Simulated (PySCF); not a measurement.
## Basis set benchmark on one molecule

Molecule: `O=[N+]([O-])c1ccco1`, C4H3NO3.

Geometry (Å), atoms numbered from 1 in this order:
```xyz
11

O     2.546   -0.979   -0.753
N     2.026   -0.059   -0.167
O     2.592    0.877    0.360
C     0.598   -0.051   -0.072
C    -0.243    0.837    0.535
C    -1.547    0.320    0.300
C    -1.373   -0.827   -0.426
O    -0.069   -1.054   -0.653
H     0.058    1.731    1.073
H    -2.495    0.742    0.627
H    -2.063   -1.559   -0.837
```

Geometry PBE0-D3(BJ)/def2-SVP throughout; GIAO in PySCF 2.14.0 with density-fitted response routines, gas phase, one conformer, non-relativistic; equivalent atoms averaged; functional PBE0.

Reference values (estimated from measurements, as parent shift plus tabulated substituent increments; solution, not stated per compound (mostly CDCl3 or CCl4); Pretsch, Buehlmann, Badertscher, Structure Determination of Organic Compounds, 4th ed. (2009)): δ(H9) = 7.51 ppm, δ(H10) = 6.85 ppm, δ(H11) = 7.89 ppm. Computed shifts are taken against TMS, calculated as an isolated molecule at each level.

Q: How do the basis sets STO-3G, 6-31G, 6-31G*, pcSseg-1, 6-311+G(2d,p) perform against the reference? Times are CPU seconds on 1 thread of an AMD EPYC 7R43 64-Core, shared host.

A: 
```csv
basis set,functions,H9,H10,H11,mean abs. error H,core-s
STO-3G,43,6.64,6.18,6.90,0.84,6.8
6-31G,78,7.36,6.72,7.58,0.20,11
6-31G*,118,7.03,6.37,7.19,0.55,16
pcSseg-1,151,7.42,6.72,7.39,0.24,20
"6-311+G(2d,p)",234,7.44,6.67,7.43,0.24,34
```

For $^{1}$H the closest is 6-31G (0.20 ppm) and the furthest STO-3G (0.84 ppm). Where a smaller basis beats a larger one, errors probably cancel. One molecule is a small sample, and vibrational and solvent effects are absent from the calculation.

A small basis that lands close on one nucleus may do so by chance; judge by the trend and by all nuclei.
